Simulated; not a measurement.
Mulliken charges of `FC1[SiH2]C1=S` from r2SCAN/def2-TZVPP (PBE0-D4/def2-TZVP geometry).

```tsv
atom	x (Å)	y (Å)	z (Å)	charge (e)
F1	-0.516	1.628	1.220	-0.198
C2	-0.591	0.516	0.459	0.142
Si3	0.568	-0.967	0.064	0.322
C4	-0.112	0.468	-0.907	-0.111
S5	0.344	1.539	-2.013	-0.168
H6	-1.548	-0.004	0.597	0.098
H7	2.033	-0.958	0.245	-0.037
H8	-0.085	-2.279	0.278	-0.048
```

**Question.** By hand: the dipole of these point charges (1 e Å = 4.8032 D).

**Answer.** Σ q r = (-0.067, -0.726, 0.319) e Å, of length 0.796 e Å = 3.82 D.

**Question.** How does the dipole of the full density compare? (Estimate.)

**Answer.** The calculation gave: (-0.037, -0.624, 0.277) e Å, 3.28 D; the point charges give 1.16 times that, at 2° from its direction.

Point charges leave out the atoms' own dipoles, such as those of lone pairs, and Mulliken's split depends on the basis, so the two needn't agree.

Wall times of runs on this molecule (8 atoms): PBE0-D4/def2-TZVPP single point, 13 s; PBE0-D4/def2-TZVP relaxation, 5.1 min; PBE0-D4/def2-TZVP vibrational analysis, 8.4 min. They ran on 2 threads of AMD EPYC. The hosts were shared, so the times are rough. The program was a development build.
